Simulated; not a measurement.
The structure below was handed to an optimiser as a first guess. CH5FSi2, drawn as FC[Si][SiH3].

```xyz
9

Si    -0.0167     1.0602     0.6552
C     -1.6090     0.5146    -0.1525
F     -1.9731    -0.7257     0.3354
Si     1.6031    -0.3978     0.1657
H     -1.4642     0.4523    -1.2506
H     -2.4084     1.2496     0.0739
H      1.2274    -1.7289     0.6650
H      2.8584     0.0307     0.8005
H      1.7825    -0.4549    -1.2927
```
Charge 0, spin multiplicity 1.

Calculation: B3LYP (VWN5)/def2-TZVP, restricted as run.

After 21 energy evaluations the energy has fallen by 13.0 kcal/mol and the intended bonds are there. The end point (Cs): minimum.

Final geometry:
Bond lengths (Å): Si1–C2 1.915, Si1–Si4 2.410, C2–F3 1.407, C2–H5 1.100, C2–H6 1.100, Si4–H7 1.487, Si4–H8 1.486, Si4–H9 1.487; angles (°): C2–Si1–Si4 96.5, Si1–C2–F3 119.6, Si1–C2–H5 108.1, Si1–C2–H6 108.0, F3–C2–H5 107.4, F3–C2–H6 107.4, H5–C2–H6 105.6, Si1–Si4–H7 110.7, Si1–Si4–H8 110.4, Si1–Si4–H9 110.8, H7–Si4–H8 107.9, H7–Si4–H9 109.2, H8–Si4–H9 107.9.

Another start of this set ends 63.8 kcal/mol lower at this level (F[SiH2]C=[SiH2]; C1). Bonds are judged by distance (1.2 times the sum of covalent radii, 1.32 for bridging hydrogen, 1.5 where pieces are held stiffly; atoms across a flat four-ring of two O, N, S or halogen bridges, and doubly bridged s-block atoms, are not joined).
